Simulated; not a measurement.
A run for the program: U-CCSD(T)/cc-pV(D+d)Z on BClH2 (SMILES BCl), a point of a bond scan (R = 2.613 Å). Files ending in .json are basis or fitting sets from the Basis Set Exchange.

Input:
```yaml
crystal:
  periodic: [false, false, false]
  atoms:
    - {symbol: B, position_ang: [-0.01674942, -0.39900588, -1.11834023]}
    - {symbol: H, position_ang: [-1.06560248, -0.49000130, -1.66306445]}
    - {symbol: H, position_ang: [1.01635248, -0.68323555, -1.62530308]}
    - {symbol: Cl, position_ang: [0.02010975, 0.47905584, 1.34270559]}
basis:
  gaussian:
    orbitals: cc-pV_D+d_Z.json
correlation: {method: ccsd_t, electrons: outside_noble_gas}
scf: {omitted_lower_state_checks: [cluster_reference]}
magnetization: {spin_polarized: true, initial_magnetization: 0}
```

The log:

```
WARN dft: RAYON_NUM_THREADS=1 ignored (pool sized by the plan → 1); use --threads N
Functional definition: HF
these checks for a lower state are left out or cut short: cluster_reference
integrals: 0.02 GiB planned
457 factors; integrals over basis functions are off by at most 1.1e-3 eV
mean field: 0.10 GiB planned
mean field evaluation 1: about -13202.7354 eV, gradient 1.5e1 eV
mean field evaluation 2: about -13202.7491 eV, gradient 1.5e1 eV
mean field evaluation 4: about -13204.7922 eV, gradient 1.4e0 eV
mean field evaluation 8: about -13204.8286 eV, gradient 6.7e-4 eV
mean field evaluation 16: about -13204.8168 eV, gradient 9.0e-1 eV
mean field evaluation 32: about -13198.1290 eV, gradient 2.0e1 eV
mean field evaluation 64: about -13202.2465 eV, gradient 1.2e1 eV
mean field evaluation 96: about -13202.3723 eV, gradient 5.3e-1 eV
mean field evaluation 128: about -13202.3385 eV, gradient 1.2e-3 eV
mean field evaluation 160: about -13204.8328 eV, gradient 8.0e-2 eV
mean field -13204.83377491 eV, -485.2686906703 hartree, gradient 1.1e-6 eV, S^2 0.099751; 12 other end points of the search recorded, 0 dependent functions left out
6 core orbitals not correlated
reference -13204.83377491 eV, -485.2686906703 hartree; 6, 6 occupied and 35, 35 virtual orbitals, 457 factors
second order -5.86864102 eV of doubles, -0.00000000 eV of singles
coupled cluster: 0.10 GiB planned
cycle   1  -6.50394567 eV  change   -6.4e-1 eV  update   8.3e-2
cycle   2  -6.75618380 eV  change   -2.5e-1 eV  update   3.8e-2
cycle   3  -6.86107150 eV  change   -1.0e-1 eV  update   3.0e-2
cycle   4  -6.87631391 eV  change   -1.5e-2 eV  update   1.7e-2
cycle   5  -6.87950606 eV  change   -3.2e-3 eV  update   8.6e-3
cycle   6  -6.88635089 eV  change   -6.8e-3 eV  update   4.5e-3
cycle   7  -6.88840402 eV  change   -2.1e-3 eV  update   1.6e-3
cycle   8  -6.88877454 eV  change   -3.7e-4 eV  update   5.2e-4
cycle   9  -6.88874573 eV  change    2.9e-5 eV  update   2.3e-4
cycle  10  -6.88874851 eV  change   -2.8e-6 eV  update   1.1e-4
cycle  11  -6.88873803 eV  change    1.0e-5 eV  update   5.6e-5
cycle  12  -6.88877946 eV  change   -4.1e-5 eV  update   2.8e-5
cycle  13  -6.88879171 eV  change   -1.2e-5 eV  update   1.2e-5
coupled cluster: 0.10 GiB planned
perturbative correction -0.21114509 eV, -0.0077594390 hartree
Total energy: -13211.93371171 eV, -485.5296085352 hartree
Checks for a lower state left out: cluster_reference
```

The calculation finished and met its thresholds.

Cost: about 5 core-seconds (a rough figure).
